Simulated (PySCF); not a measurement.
**Nonlinear optical response: SMILES CB(C)C([SiH3])=C=C[SiH3], C5H13BSi2**

Molfile (atoms numbered from 1):
```
C5H13BSi2
     RDKit          3D

 21 20  0  0  0  0  0  0  0  0999 V2000
   -1.3121   -0.2836   -2.4391 C   0  0  0  0  0  0  0  0  0  0  0  0
   -1.5152    0.5065   -1.0979 B   0  0  0  0  0  0  0  0  0  0  0  0
   -2.6433    1.5985   -0.9699 C   0  0  0  0  0  0  0  0  0  0  0  0
   -0.5925    0.2417    0.1498 C   0  0  0  0  0  0  0  0  0  0  0  0
   -0.7187    1.2272    1.7446 Si  0  0  0  0  0  4  0  0  0  0  0  0
    0.3129   -0.7121    0.0859 C   0  0  0  0  0  0  0  0  0  0  0  0
    1.2366   -1.6342   -0.0032 C   0  0  0  0  0  0  0  0  0  0  0  0
    2.9439   -1.2299   -0.6495 Si  0  0  0  0  0  4  0  0  0  0  0  0
   -2.2772   -0.6444   -2.8321 H   0  0  0  0  0  0  0  0  0  0  0  0
   -0.5999   -1.1201   -2.3956 H   0  0  0  0  0  0  0  0  0  0  0  0
   -0.9463    0.4362   -3.1952 H   0  0  0  0  0  0  0  0  0  0  0  0
   -3.3863    1.2553   -0.2261 H   0  0  0  0  0  0  0  0  0  0  0  0
   -3.1798    1.8100   -1.9060 H   0  0  0  0  0  0  0  0  0  0  0  0
   -2.2484    2.5477   -0.5680 H   0  0  0  0  0  0  0  0  0  0  0  0
   -0.4921    2.6809    1.4767 H   0  0  0  0  0  0  0  0  0  0  0  0
   -2.0832    1.0815    2.3391 H   0  0  0  0  0  0  0  0  0  0  0  0
    0.2975    0.7483    2.7276 H   0  0  0  0  0  0  0  0  0  0  0  0
    0.9912   -2.6586    0.3047 H   0  0  0  0  0  0  0  0  0  0  0  0
    3.9767   -1.4613    0.4065 H   0  0  0  0  0  0  0  0  0  0  0  0
    2.9716    0.2009   -1.0690 H   0  0  0  0  0  0  0  0  0  0  0  0
    3.2761   -2.1036   -1.8162 H   0  0  0  0  0  0  0  0  0  0  0  0
  1  2  1  0
  2  3  1  0
  2  4  1  0
  4  5  1  0
  4  6  2  0
  6  7  2  0
  7  8  1  0
  1  9  1  0
  1 10  1  0
  1 11  1  0
  3 12  1  0
  3 13  1  0
  3 14  1  0
  5 15  1  0
  5 16  1  0
  5 17  1  0
  7 18  1  0
  8 19  1  0
  8 20  1  0
  8 21  1  0
M  END
```

Method: PySCF, quadratic response CAM-B3LYP/aug-cc-pVDZ first hyperpolarisability, Taylor convention, gas phase. Geometry: PBE0-D3(BJ)/def2-SVP.

(1) Give β for the processes computed.

(2) Which lowest excitations, dipole and polarisabilities go with it?

## Answers

(1) In au, Taylor convention; the vector part is βᵢ = ⅓ Σⱼ (βᵢⱼⱼ + βⱼᵢⱼ + βⱼⱼᵢ); β∥ is 3/5 of the vector part along the dipole, the dipole points from − to +:
```
                   process  λ (nm)  β vector norm    β∥  β HRS  depolarisation ratio
           static β(0;0,0)       ∞          100.5  52.4   77.3                  2.01
second harmonic β(−2ω;ω,ω)    1907          106.0  53.6   82.1                  2.00
         Pockels β(−ω;ω,0)    1907          102.2  52.8      –                     –
second harmonic β(−2ω;ω,ω)    1064          121.8  56.3   94.8                  1.97
         Pockels β(−ω;ω,0)    1064          106.5  53.7      –                     –
```

(2) S1 4.55 eV (f = 0.001); S2 5.73 eV (f = 0.227); S3 6.03 eV (f = 0.001); dipole 0.62 D; isotropic α 138.8 au static, 139.3 au at 1907 nm, 140.6 au at 1064 nm, 141.0 au at 953.5 nm, 146.5 au at 532 nm.

Time and hardware: the PySCF run behind this (21 atoms in its input) took 2.2 min of wall time on one thread of Arm Neoverse V1, with a peak memory of 1.4 GiB. The host was shared with other jobs.
